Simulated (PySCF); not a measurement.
## Spin-rotation constants: SMILES N#C[C@@H]1CCC[C@@]2(F)O[C@@H]12, C₇H₈FNO

Molfile (atoms numbered from 1):
```
C7H8FNO
     RDKit          3D

 18 19  0  0  0  0  0  0  0  0999 V2000
    2.4159    1.6249   -1.4407 N   0  0  0  0  0  0  0  0  0  0  0  0
    1.8423    1.1972   -0.5502 C   0  0  0  0  0  0  0  0  0  0  0  0
    1.1150    0.6322    0.5655 C   0  0  2  0  0  0  0  0  0  0  0  0
    0.9667   -0.8879    0.3815 C   0  0  0  0  0  0  0  0  0  0  0  0
    0.0081   -1.1887   -0.7682 C   0  0  0  0  0  0  0  0  0  0  0  0
   -1.4208   -0.7909   -0.3927 C   0  0  0  0  0  0  0  0  0  0  0  0
   -1.4475    0.5882    0.2201 C   0  0  1  0  0  0  0  0  0  0  0  0
   -2.4854    1.3552   -0.2273 F   0  0  0  0  0  0  0  0  0  0  0  0
   -1.1773    0.7485    1.5601 O   0  0  0  0  0  0  0  0  0  0  0  0
   -0.2469    1.3028    0.6546 C   0  0  1  0  0  0  0  0  0  0  0  0
    1.6797    0.8458    1.4819 H   0  0  0  0  0  0  0  0  0  0  0  0
    0.5806   -1.3163    1.3086 H   0  0  0  0  0  0  0  0  0  0  0  0
    1.9479   -1.3211    0.1815 H   0  0  0  0  0  0  0  0  0  0  0  0
    0.3271   -0.6363   -1.6554 H   0  0  0  0  0  0  0  0  0  0  0  0
    0.0332   -2.2521   -1.0066 H   0  0  0  0  0  0  0  0  0  0  0  0
   -1.8315   -1.4971    0.3328 H   0  0  0  0  0  0  0  0  0  0  0  0
   -2.0656   -0.7868   -1.2720 H   0  0  0  0  0  0  0  0  0  0  0  0
   -0.2500    2.3887    0.6150 H   0  0  0  0  0  0  0  0  0  0  0  0
  1  2  3  0
  2  3  1  0
  3  4  1  0
  4  5  1  0
  5  6  1  0
  6  7  1  0
  7  8  1  1
  7  9  1  0
  9 10  1  0
 10  3  1  0
 10  7  1  0
  3 11  1  1
  4 12  1  0
  4 13  1  0
  5 14  1  0
  5 15  1  0
  6 16  1  0
  6 17  1  0
 10 18  1  1
M  END
```

Theory: GIAO B97-2/pcSseg-1 magnetisability, rotational g tensor and spin-rotation constants, non-relativistic, gas phase in PySCF 2.14.0. Geometry: GFN2-xTB.

**Question.** Give the nuclear spin-rotation constants along the inertial axes (H = +C I·J) beside the isotropic shieldings.

**Answer.** Rotational constants 2.1389, 1.1169, 0.9846 GHz. A star marks the isotopologue with that one atom substituted, in its own axes.
```
atom  isotope  Caa (kHz)  Cbb (kHz)  Ccc (kHz)  mean (kHz)  σ (ppm)
  N1      14N      0.265      0.235      0.133       0.211    -29.0
  F8      19F      2.656      0.666      0.884       1.402    312.7
 H11       1H     -0.203     -0.115      0.014      -0.101     28.8
 H12       1H     -0.158     -0.112     -0.028      -0.100     30.4
 H13       1H     -0.009     -0.086     -0.116      -0.070     30.2
 H14       1H     -0.173     -0.094     -0.025      -0.098     29.9
 H15       1H     -0.247      0.030     -0.109      -0.109     30.3
 H16       1H     -0.137     -0.069     -0.062      -0.089     29.7
 H17       1H     -0.201     -0.114      0.013      -0.101     29.3
 H18       1H     -0.233      0.050     -0.109      -0.097     28.6
  C2     13C*      0.509      0.460      0.242       0.404     65.1
  C3     13C*      0.349      0.171      0.153       0.224    157.8
  C4     13C*      0.323      0.177      0.152       0.217    159.8
  C5     13C*      0.323      0.163      0.143       0.209    164.7
  C6     13C*      0.377      0.173      0.156       0.235    154.3
  C7     13C*      0.575      0.258      0.260       0.364     92.4
  O9     17O*     -0.265     -0.078     -0.170      -0.171    247.0
 C10     13C*      0.484      0.194      0.190       0.289    130.9
```
For the geometry as given, no vibrational averaging.

The PySCF run behind this (18 atoms in its input) took 40 s of wall time on one thread of AMD EPYC 7B13, with a peak memory of 1 GiB. The host was shared, so the time is rough.
